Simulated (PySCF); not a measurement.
This PySCF input asks for the NMR shieldings of `CO[SiH2]OC[SiH2]Br`, C2H9BrO2Si2; the geometry comes from GFN2-xTB.

```python
import basis_set_exchange as bse
import numpy as np
from pyscf import gto, dft
from pyscf.prop import nmr

atoms = """
C     1.816949    1.219307    0.454586
O     0.838718    0.349517   -0.031853
Si    1.051478   -0.977637   -0.985185
O    -0.454033   -1.492570   -1.158746
C    -1.608009   -1.076347   -0.464771
Si   -1.411602    0.432384    0.682547
Br   -3.530187    0.581470    1.420567
H     2.596325    1.379631   -0.290726
H     1.341893    2.172199    0.690198
H     2.270613    0.811847    1.360798
H     1.553779   -0.549624   -2.281751
H     1.876759   -1.940534   -0.262784
H    -1.970670   -1.934228    0.115877
H    -2.375116   -0.868560   -1.220925
H    -0.727833    0.183344    1.941804
H    -1.276665    1.718747    0.018954
"""
names = dict.fromkeys(["C", "O", "Si", "Br", "H"], "pcSseg-1")
basis = {el: gto.basis.parse(bse.get_basis(n, elements=[el], fmt="nwchem")) for el, n in names.items()}
mol = gto.M(atom=atoms, basis=basis, charge=0, verbose=0)
mf = dft.RKS(mol, xc="PBE0")
mf.grids.level = 2
mf.grids.alignment = dft.numint.BLKSIZE   # the property module wants whole blocks of grid points
mf.conv_tol = 1e-9
mf.kernel()

calc = nmr.RKS(mf)   # GIAO
C = mf.mo_coeff
Co = C[:, mf.mo_occ > 0]
resp = mf.gen_response(singlet=True, hermi=2)
def vind(x):   # induced exchange potential for any number of trial vectors
    d = np.einsum("pi,xij,qj->xpq", C, 2 * x.reshape(-1, C.shape[1], Co.shape[1]), Co, optimize=True)
    return np.einsum("xpq,pi,qj->xij", resp(d - d.transpose(0, 2, 1)), C, Co, optimize=True).ravel()
mo1, _ = nmr.rhf.solve_mo1(calc, with_cphf=vind)
sigma = calc.kernel(mo1)
for i, s in enumerate(sigma):   # ppm
    print("%2d %-2s %9.2f" % (i, mol.atom_pure_symbol(i), np.trace(s) / 3))
```

Task: What are the results?

Result: 
```
 0 C     140.29
 1 O     313.70
 2 Si    376.22
 3 O     319.48
 4 C     127.08
 5 Si    404.64
 6 Br   2689.76
 7 H      28.14
 8 H      27.81
 9 H      28.12
10 H      26.89
11 H      26.80
12 H      27.30
13 H      27.25
14 H      26.21
15 H      26.22
```

These numbers come from an equivalent density-fitted implementation of the same equations, which agrees with the script to about 0.01 ppm for H and up to a few tenths of a ppm for heavy atoms, so last digits may differ.

Relativistic effects, spin–orbit coupling among them, are left out; they matter for Br and for the light atoms bonded to it.

Size and cost of the density-fitted run: 202 basis functions, 35 s wall time on 1 thread of an Arm Neoverse V2, shared host; peak memory 1 GiB.
